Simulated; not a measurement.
Results at the PBE0-D4/def2-TZVP geometry: HOMO energy (ωB97M-V/def2-TZVPP) -9.34 eV; size of the dipole moment (PBE/def2-TZVPP) 1.87 D; HOMO–LUMO gap (PBE0/def2-TZVPP) 7.53 eV.

Each molecule was computed in one conformer, which needn't be the lowest.

Task: Which molecule gave them?
A. `BC[SiH2]S[SiH3]`
B. `[SiH3][CH](Cl)[AlH][SH]`
C. `N[Si]1(O)CO1`
D. `O[SiH](Cl)[GeH3]`

Result: C. The others give `O[SiH](Cl)[GeH3]`: -10.02, 1.33, 7.67; `[SiH3][CH](Cl)[AlH][SH]`: -9.71, 2.04, 6.59; `BC[SiH2]S[SiH3]`: -9.59, 1.53, 6.37.

Wall times of runs on species here: PBE0-D4/def2-TZVP vibrational analysis (2 runs), 1.9 to 4 min each. They ran on 4 threads of Intel Xeon Platinum 8375C. Shared hosts; development build.
